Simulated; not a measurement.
Harmonic frequencies (cm⁻¹) at PBE0-D4/def2-TZVP from the program: 25, 148, 152, 440, 526, 622, 632, 685, 696, 819, 962, 998, 1218, 1420, 1437, 1440, 3051, 3107, 3133, 3148, 3179.

Which molecule is it?
A. `[CH3][Al]1[CH2][S]1`
B. `BNC(=O)S`
C. `[CH2]1[AlH][CH2]S1`
D. `[NH2][AlH][GeH2][F]`

A.

Wall times of runs on species here: PBE0-D4/def2-TZVP vibrational analysis (4 runs), 69 s to 2.7 min each. They ran on 2 to 4 threads of various Arm Neoverse and Intel Xeon processors (where recorded). Some shared hosts; development build.
